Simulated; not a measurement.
Species: neutral tennessine. Configuration: [Rn] 5f14 6d10 7s2 7p5 (a chosen configuration; the ground configuration is not known). Method: scalar-relativistic Kohn-Sham, SOGGA, spin-polarised, spherical densities, finite nucleus; open shells are filled with parallel spins first (spin-orbit coupling, left out, can overturn this in heavy ions); Fermi nuclear charge, rms radius 6.13 fm (estimated from 0.836 A^(1/3) + 0.57 fm); computed with a radial shooting solver on a logarithmic mesh with Libxc functionals.

Normalised radial functions P(r) = r R(r), r in bohr:

r	6d down	7s down	7p down
0.0009489	0.0000	0.0768	0.0024
0.001114	0.0001	0.0813	0.0031
0.001307	0.0001	0.0854	0.0039
0.001533	0.0001	0.0891	0.0049
0.001785	0.0002	0.0919	0.0062
0.002095	0.0003	0.0939	0.0078
0.002458	0.0004	0.0946	0.0098
0.002885	0.0007	0.0936	0.0123
0.003386	0.0010	0.0905	0.0153
0.003973	0.0015	0.0847	0.0191
0.004625	0.0022	0.0764	0.0234
0.005428	0.0033	0.0641	0.0287
0.00637	0.0049	0.0480	0.0351
0.007475	0.0072	0.0279	0.0423
0.008772	0.0106	0.0038	0.0505
0.01029	0.0155	-0.0234	0.0592
0.01198	0.0220	-0.0511	0.0677
0.01406	0.0316	-0.0799	0.0760
0.0165	0.0448	-0.1054	0.0826
0.01937	0.0625	-0.1235	0.0861
0.02273	0.0857	-0.1298	0.0846
0.02646	0.1132	-0.1205	0.0767
0.03105	0.1478	-0.0916	0.0599
0.03644	0.1866	-0.0427	0.0336
0.04276	0.2260	0.0220	-0.0015
0.05018	0.2595	0.0921	-0.0418
0.05888	0.2779	0.1511	-0.0806
0.06855	0.2708	0.1788	-0.1074
0.08044	0.2263	0.1608	-0.1145
0.0944	0.1372	0.0877	-0.0915
0.1108	0.0064	-0.0286	-0.0369
0.13	-0.1472	-0.1528	0.0390
0.1526	-0.2876	-0.2334	0.1131
0.1776	-0.3655	-0.2259	0.1536
0.2084	-0.3470	-0.1124	0.1394
0.2446	-0.2060	0.0761	0.0601
0.287	0.0339	0.2567	-0.0609
0.3368	0.3016	0.3298	-0.1725
0.3921	0.4900	0.2431	-0.2167
0.4601	0.5309	0.0067	-0.1636
0.54	0.3708	-0.2748	-0.0185
0.6337	0.0430	-0.4594	0.1613
0.7436	-0.3586	-0.4425	0.2968
0.8727	-0.7199	-0.2107	0.3242
1.016	-0.9433	0.1364	0.2299
1.192	-1.0150	0.5117	0.0289
1.399	-0.9354	0.7815	-0.2184
1.642	-0.7583	0.8850	-0.4465
1.927	-0.5472	0.8294	-0.6062
2.261	-0.3531	0.6690	-0.6759
2.632	-0.2096	0.4815	-0.6624
3.089	-0.1077	0.2997	-0.5841
3.625	-0.0485	0.1626	-0.4671
4.254	-0.0187	0.0759	-0.3391
4.992	-0.0061	0.0300	-0.2239
5.858	-0.0016	0.0099	-0.1342
6.819	-0.0004	0.0029	-0.0743
8.003	-0.0001	0.0006	-0.0350
9.391	0.0000	0.0001	-0.0142

6d down: eigenvalue -31.031 eV, 3 radial nodes at r = 0.112, 0.281, 0.645 bohr, <r> = 1.35 bohr, 90 % of the charge inside 1.97 bohr. 7s down: eigenvalue -24.329 eV, 6 radial nodes at r = 0.00898, 0.0406, 0.107, 0.230, 0.462, 0.960 bohr, <r> = 1.87 bohr, 90 % of the charge inside 2.67 bohr. 7p down: eigenvalue -5.812 eV, 5 radial nodes at r = 0.0425, 0.120, 0.266, 0.549, 1.22 bohr, <r> = 2.86 bohr, 90 % of the charge inside 4.25 bohr.

Cost: the run behind this took 0.4 s (wall time) on one thread (processor not recorded).
